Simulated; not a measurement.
Reactions of C3H8O2 (`COCCO`).

Isolated molecules relaxed with PBE0-D4/def2-TZVP; ΔE leaves out vibrations. CBS: MP2 limit from def2 TZ/QZ plus the TZ coupled-cluster correction, frozen cores. This one scheme is used for every species. Functionals use def2-TZVPP. For Ge outer-core shells are correlated without core-valence functions, which leaves a few kJ/mol of doubt a bond. Scalar relativity is left out up to krypton. Each species was taken in one conformer, which may not be the lowest.

```json
{"reaction": "`COCCO` + `CCCCCO` → `OCCCCCCO` + `COC`", "ωB97X-V (kcal/mol)": "4.7", "CCSD/CBS(def2) (kcal/mol)": "4.3", "ωB97M-V (kcal/mol)": "4.8"}
{"reaction": "`COCCO` + H₂S → `OCS` + `COC`", "ωB97X-V (kcal/mol)": "8.8", "CCSD/CBS(def2) (kcal/mol)": "9.1", "ωB97M-V (kcal/mol)": "8.9"}
{"reaction": "`COCCO` + H₂ → `COC` + CH₃OH", "ωB97X-V (kcal/mol)": "-7.0", "CCSD/CBS(def2) (kcal/mol)": "-8.0", "ωB97M-V (kcal/mol)": "-6.9"}
{"reaction": "`COCCO` + `CCl` → `COCCCl` + CH₃OH", "ωB97X-V (kcal/mol)": "4.6", "CCSD/CBS(def2) (kcal/mol)": "4.2", "ωB97M-V (kcal/mol)": "4.7"}
{"reaction": "`COCCO` + `[NH2][GeH3]` → `C[NH][GeH3]` + `OCCO`", "ωB97X-V (kcal/mol)": "1.2", "CCSD/CBS(def2) (kcal/mol)": "0.6", "ωB97M-V (kcal/mol)": "1.0"}
{"reaction": "`COCCO` + `CC(=O)O` → `COCCOC(C)=O` + H₂O", "ωB97X-V (kcal/mol)": "1.5", "CCSD/CBS(def2) (kcal/mol)": "0.3", "ωB97M-V (kcal/mol)": "1.5"}
{"reaction": "`COCCO` + `O[SiH2]S` → `CO[SiH2]S` + `OCCO`", "ωB97X-V (kcal/mol)": "5.6", "CCSD/CBS(def2) (kcal/mol)": "5.7", "ωB97M-V (kcal/mol)": "5.7"}
{"reaction": "`COCCO` + SiH₄ → `OCC[SiH3]` + CH₃OH", "ωB97X-V (kcal/mol)": "-10.6", "CCSD/CBS(def2) (kcal/mol)": "-12.7", "ωB97M-V (kcal/mol)": "-11.7"}
```

(1) Give the CCSD(T)/CBS values in the same order. (Best estimate.)

Largest T1 diagnostic: 0.015, for `CC(=O)O`.

Results:

(1) The calculation gave: 4.4, 9.0, -6.9, 4.1, 0.5, -0.3, 5.8, -12.6 kcal/mol.

Wall times of runs on species here (2 to 22 atoms): PBE0-D4/def2-TZVPP single point (20 runs), 0.05 to 5.5 s each on 2 to 4 threads, plus one NVIDIA H100 GPU for 3 of the runs; PBE0-D4/def2-TZVP vibrational analysis (14 runs), 0.15 s to 2.8 min each on 2 to 4 threads, plus one NVIDIA H100 GPU for one of the runs. They ran on various AMD EPYC, Arm Neoverse and Intel Xeon processors (where recorded). Some hosts and some GPUs were shared, and the program was a development build.
